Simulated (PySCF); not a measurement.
Spinor energies of Sg⁹³⁺ (seaborgium, charge +93)

Start: [Ne] 3s2 3p1; 3p1/2 filled at m_j = +1/2. Calculated with PySCF 2.14 in an even-tempered Gaussian basis (17 s from 44 bohr⁻², ratio 2.4; 15 p from 58 bohr⁻², ratio 2.4; 4 d from 190 bohr⁻², ratio 2.6; 4 f from 280 bohr⁻², ratio 2.6): generalised Hartree-Fock with the X2C-1e Hamiltonian and a Gaussian nucleus; one run each with spin-orbit coupling (SO) switched off, then screened by Boettger's factors.

```
spinor shell  electrons  ε, spin-free (eV)  ε, screened SO (eV)  weight of nominal j (screened SO)  rms radius, screened SO (bohr)
       1s1/2          2          -176180.3            -175976.4                              1.000                          0.0120
       2s1/2          2           -42791.2             -42723.6                              1.000                          0.0486
       2p1/2          2           -35612.9             -41820.0                              1.000                          0.0400
       2p3/2          4           -35612.9             -33677.6                              1.000                          0.0511
       3s1/2          2           -17151.3             -17131.2                              1.000                           0.119
       3p1/2          1           -15157.8             -16853.4                              1.000                           0.111
```

| quantity | spin-free | screened SO |
| --- | --- | --- |
| E (hartree) | -27227.67265 | -27473.06161 |
| M_J | 1/2 | 1/2 |
| ⟨J²⟩ | 1.112 | 0.750 |
| ⟨L²⟩ | 2.000 | 2.145 |
| ⟨S²⟩ | 0.750 | 0.895 |

Each row is a mean over spinors that exchange with the open shell spreads, by up to 43.855 eV (2p1/2).

Breit and QED terms are absent; they matter most for the inner s and p1/2 levels.

Densities and radii are taken from the X2C orbitals without a picture-change correction, which distorts them close to the nucleus.

Without spin-orbit coupling the j labels of p, d and f shells carry no meaning; the spin-free column gives the mean over the occupied spinors of each nl shell, and its ⟨J²⟩ belongs to a mixture of degenerate components.
